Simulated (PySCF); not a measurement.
HCl₃Ge, singlet, at a GFN2-xTB geometry; CASSCF(6,7)/STO-3G (PySCF).

A correct input:

Input for PySCF:
```python
from pyscf import gto, scf, mcscf
import numpy

mol = gto.Mole()
mol.atom = '''
    Ge   -0.02904920   -0.00447245    0.41687660
    Cl   -0.20762206    1.97478880   -0.29430771
    Cl    1.83837480   -0.78549661   -0.18135026
    Cl   -1.56813476   -1.17965144   -0.42295463
    H    -0.13493151   -0.02077424    1.93636294
'''
mol.basis = 'sto-3g'
mol.verbose = 3
mol.build()

mf = scf.RHF(mol)
mf.kernel()
mc = mcscf.CASSCF(mf, 7, 6)
mc.fix_spin_(ss=0.0)
mc.kernel()
occ = numpy.linalg.eigvalsh(mc.fcisolver.make_rdm1(mc.ci, mc.ncas, mc.nelecas))[::-1]
ss = mc.fcisolver.spin_square(mc.ci, mc.ncas, mc.nelecas)[0]
print('natural occupations', occ.round(4), ' <S^2>', round(ss, 4))
```

It converges to -3416.28059 Eh.

Edit:
```diff
 mf.kernel()
-mc = mcscf.CASSCF(mf, 7, 6)
+mc = mcscf.CASSCF(mf, 47, 6)
 mc.fix_spin_(ss=0.0)
```

**Question.** What does the program do after this edit?

**Answer.** The active space reaches past the basis. The run stops with an error: `AssertionError`.

Edit:
```diff
 mf.kernel()
-mc = mcscf.CASSCF(mf, 7, 6)
+mc = mcscf.CASSCF(mf, 7, 7)
 mc.fix_spin_(ss=0.0)
```

**Question.** What happens when this is run?

**Answer.** The active electrons leave an odd number for the core. The run stops with an error: `AssertionError`.
